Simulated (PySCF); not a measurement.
Choosing a molecule for a target property.

Each SMILES stands for a single optimised conformer of the isolated species (atoms past krypton carry core potentials, spin–orbit coupling is left out); the electronic structure was computed with PySCF and density fitting.

The conformers computed, where there is a choice (atom-mapped SMILES and torsion angles):
- `[CH3:1][O:2][B:3]([BH:4][NH2:5])[O:6][CH3:7]`: C1–O2–B3–B4 179°, O2–B3–B4–N5 -1°, O2–B3–O6–C7 180°, H–N5–B4–B3 0°, H–N5–B4–B3 180°
- `[CH3:1][P+:2]([CH3:3])([CH3:4])[Al-:5]([Br:6])([Br:7])[Br:8]`: C1–P2–Al5–Br6 176°
- `[CH2:1]=[CH:2][c:3]1[cH:4][pH:5][c:6]([CH3:7])[c:8]1[CH3:9]`: C1–C2–C3–C4 -28°
- `[CH:1]#[C:2][C:3](=[CH2:4])[CH2:5][CH:6]=[CH2:7]`: C2–C3–C5–C6 63°, C3–C5–C6–C7 123°

(1) Wanted: static isotropic polarisability below 50 au (wB97X-D/def2-SVPD) and dipole moment above 2 D (wB97X-D/def2-SVPD), at PBE0-D3(BJ)/def2-SVP geometries. Which candidate meets both?
A. `O(B(OC)BN)C` (C2H9B2NO2)
B. `[H][Sn]([F])([F])[F]` (F3HSn)
C. `BBr` (BBrH2)
D. `C=Cc1c[pH]c(C)c1C` (C8H11P)
E. `C[P+](C)(C)[Al-]([Br])([Br])[Br]` (C3H9AlBr3P)

(2) Wanted: lowest triplet excitation (Tamm–Dancoff) below 3 eV (TDA wB97X-D/def2-SVPD) and HOMO energy above -9 eV (wB97X-D/def2-SVPD), at PBE0-D3(BJ)/def2-SVP geometries. Which candidate meets both?
A. `C#CC(=C)CC=C` (C7H8)
B. `BrB` (BBrH2)
C. `COB(BN)OC` (C2H9B2NO2)
D. `Cc1c(c(c[pH]1)C=C)C` (C8H11P)

(3) Wanted: smallest rotational constant between 1 GHz and 1.3 GHz (PBE0-D3(BJ)/def2-SVP) and vertical ionisation energy above 9.7 eV (ΔSCF wB97X-D/def2-SVPD), at PBE0-D3(BJ)/def2-SVP geometries. Which candidate meets both?
A. `C#CC(=C)CC=C` (C7H8)
B. `BBr` (BBrH2)
C. `C[P+](C)(C)[Al-]([Br])([Br])[Br]` (C3H9AlBr3P)
D. `COB(BN)OC` (C2H9B2NO2)
E. `C=CC1=CPC(C)=C1C` (C8H11P)

## Answers

(1) B. Computed values:
```csv
species,static isotropic polarisability,dipole moment
[H][Sn]([F])([F])[F] (F3HSn),34.7 au,3.56 D
BBr (BBrH2),37.1 au,0.63 D
O(B(OC)BN)C (C2H9B2NO2),70.7 au,0.30 D
C=Cc1c[pH]c(C)c1C (C8H11P),123.3 au,1.28 D
C[P+](C)(C)[Al-]([Br])([Br])[Br] (C3H9AlBr3P),149.2 au,7.46 D
```

(2) D. Computed values:
```csv
species,lowest triplet excitation (Tamm–Dancoff),HOMO energy
Cc1c(c(c[pH]1)C=C)C (C8H11P),2.74 eV,-7.93 eV
C#CC(=C)CC=C (C7H8),3.54 eV,-8.85 eV
BrB (BBrH2),4.42 eV,-10.11 eV
COB(BN)OC (C2H9B2NO2),4.70 eV,-9.56 eV
```

(3) D. Computed values:
```csv
species,smallest rotational constant,vertical ionisation energy
C[P+](C)(C)[Al-]([Br])([Br])[Br] (C3H9AlBr3P),0.377 GHz,9.64 eV
C=CC1=CPC(C)=C1C (C8H11P),0.749 GHz,7.86 eV
COB(BN)OC (C2H9B2NO2),1.237 GHz,9.83 eV
C#CC(=C)CC=C (C7H8),1.354 GHz,9.03 eV
BBr (BBrH2),10.852 GHz,10.85 eV
```

Wall-clock times with 4 to 20 atoms in the input: PBE0-D3(BJ)/def2-SVP geometry optimisation (5 runs), 2.7 s to 7.4 min each; TDDFT wB97X-D/def2-SVPD (6 runs), 7.8 s to 23 min each. They ran on one thread of Arm Neoverse N1 or Arm Neoverse V1 (where recorded). This isn't a like-for-like benchmark. Some hosts were shared with other jobs.
